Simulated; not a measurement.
A set of 12 reactions (ligand exchange), with CCSD(T)/CBS values in kJ/mol:

```csv
reaction,ΔE
`[Cl][GaH][GeH3]` + `C[SeH]` → `C[Se][GaH][Cl]` + GeH₄,-73.2
`[OH][Ge][O][SiH3]` + `NC(O)(F)F` → `NC(F)(F)O[SiH3]` + `[OH][Ge][OH]`,22.6
`[CH3][Zr]([CH3])([F])[F]` + `CNC` → `C[N](C)[Zr]([CH3])([CH3])[F]` + H–F,103.0
`[ZnH][SiH]1N[SiH2]1` + HCl → `Cl[SiH]1N[SiH2]1` + `[ZnH2]`,-77.2
`[SiH3]/C=C(\[SiH3])Cl` + `O[Si]O[SiH3]` → `[SiH3]O[Si]O[SiH3]` + `[SiH3]/C=C/Cl`,-100.3
`C[SiH2][SiH](O)F` + `N[SiH3]` → `O[SiH](F)N[SiH3]` + `C[SiH3]`,-99.3
`C[SiH2][B](C)[AlH2]` + `[SiH3][SeH]` → `[AlH2][Se][SiH3]` + `CB[SiH2]C`,-161.1
`[BH2][AlH][OH]` + `C[SiH2]O` → `[BH2][AlH][O][SiH2]C` + H₂O,-26.0
`C[SiH](S)N[SiH3]` + H–F → `C[SiH](F)N[SiH3]` + H₂S,-85.6
`[SiH3][GeH2][GaH2]` + `N=CO` → `O/C=[N]/[GaH2]` + `[SiH3][GeH3]`,6.6
`B[NH][GaH2]` + `O[SiH](O)[SiH3]` → `BO[SiH](O)[SiH3]` + `[NH2][GaH2]`,-5.1
`C=C[SiH2][S][AlH2]` + H₂S → `C=C[SiH2]S` + `[AlH2][SH]`,6.9
```

Calculated with an electronic-structure code (gas phase, PBE0-D4/def2-TZVP geometries, no zero-point term in ΔE). CCSD(T)/CBS is the MP2 limit (def2-TZVPP, def2-QZVPP) plus CCSD(T) − MP2 in def2-TZVPP, frozen cores. This one scheme is used for every species. Double bonds are as drawn, so ΔE can hold a change between cis and trans. Functionals use def2-TZVPP. B3LYP here is the variant with VWN-RPA as its local correlation; programs differ in this. Elements past krypton have def2 core potentials. For Ga, Ge, Se, Zr outer-core shells are correlated without core-valence functions, which leaves a few kJ/mol of doubt a bond. Scalar relativity is left out up to krypton. One conformer a species, not always the lowest.

(1) Give the mean, mean absolute and largest difference (level minus CCSD(T)/CBS, kJ/mol) for: PBE-D4, r2SCAN-D4, PBE0-D4, B3LYP-D4, ωB97X-V, ωB97M-V, B2PLYP, SCS-MP2/def2-TZVPP, CCSD(T)/def2-TZVPP, MP2/def2-QZVPP, SCS-MP2/def2-QZVPP, HF/CBS(def2), MP2/CBS(def2), CCSD/CBS(def2). (Best estimate.)

The largest T1 diagnostic in the set is 0.016, for `[ZnH2]` (customary mark 0.02).

CCSD(T)/CBS is a level of theory with its own doubt, and the functionals carry their triple-zeta basis error, so these figures describe this set and don't rank the functionals.

Results:

(1) Computed: 
```json
{"level": "PBE-D4", "mean": "8.1", "mean absolute": "8.7", "largest": "22.6"}
{"level": "r2SCAN-D4", "mean": "1.4", "mean absolute": "3.4", "largest": "16.0"}
{"level": "PBE0-D4", "mean": "5.6", "mean absolute": "5.7", "largest": "14.4"}
{"level": "B3LYP-D4", "mean": "1.0", "mean absolute": "3.4", "largest": "11.4"}
{"level": "ωB97X-V", "mean": "1.3", "mean absolute": "4.9", "largest": "20.5"}
{"level": "ωB97M-V", "mean": "0.8", "mean absolute": "3.9", "largest": "16.4"}
{"level": "B2PLYP", "mean": "-0.9", "mean absolute": "5.1", "largest": "15.6"}
{"level": "SCS-MP2/def2-TZVPP", "mean": "-3.5", "mean absolute": "4.6", "largest": "-8.6"}
{"level": "CCSD(T)/def2-TZVPP", "mean": "-0.3", "mean absolute": "2.2", "largest": "-4.0"}
{"level": "MP2/def2-QZVPP", "mean": "-3.0", "mean absolute": "4.6", "largest": "-10.1"}
{"level": "SCS-MP2/def2-QZVPP", "mean": "-3.5", "mean absolute": "4.2", "largest": "-8.5"}
{"level": "HF/CBS(def2)", "mean": "-7.5", "mean absolute": "15.2", "largest": "40.7"}
{"level": "MP2/CBS(def2)", "mean": "-2.6", "mean absolute": "4.4", "largest": "-11.7"}
{"level": "CCSD/CBS(def2)", "mean": "-0.5", "mean absolute": "2.3", "largest": "6.8"}
```

Wall times of runs on species here (2 to 19 atoms): PBE-D4/def2-TZVPP single point (46 runs), 0.2 to 12 s each on 2 to 4 threads, plus one NVIDIA H100 GPU for 2 of the runs; B3LYP-D4/def2-TZVPP single point (46 runs), 0.25 to 9.5 s each on 2 to 4 threads, plus one NVIDIA H100 GPU for 2 of the runs; B97M-V/def2-TZVPP single point (36 runs), 0.45 to 19 s each on 2 to 4 threads, plus one NVIDIA H100 GPU for one of the runs; MP2/def2-QZVPP single point (31 runs), 3.7 to 42 s each on 2 to 4 threads, plus one NVIDIA H100 GPU for 4 of the runs; PBE0-D4/def2-TZVP relaxation (46 runs), 0.6 s to 2.2 min each on 2 to 4 threads, plus one NVIDIA H100 GPU for 5 of the runs; PBE0-D4/def2-TZVP vibrational analysis (35 runs), 0.8 s to 4.6 min each on 2 to 4 threads, plus one NVIDIA H100 GPU for 3 of the runs. They ran on various AMD EPYC, Arm Neoverse and Intel Xeon processors (where recorded). Some hosts and some GPUs were shared with other jobs. The program was a development build.
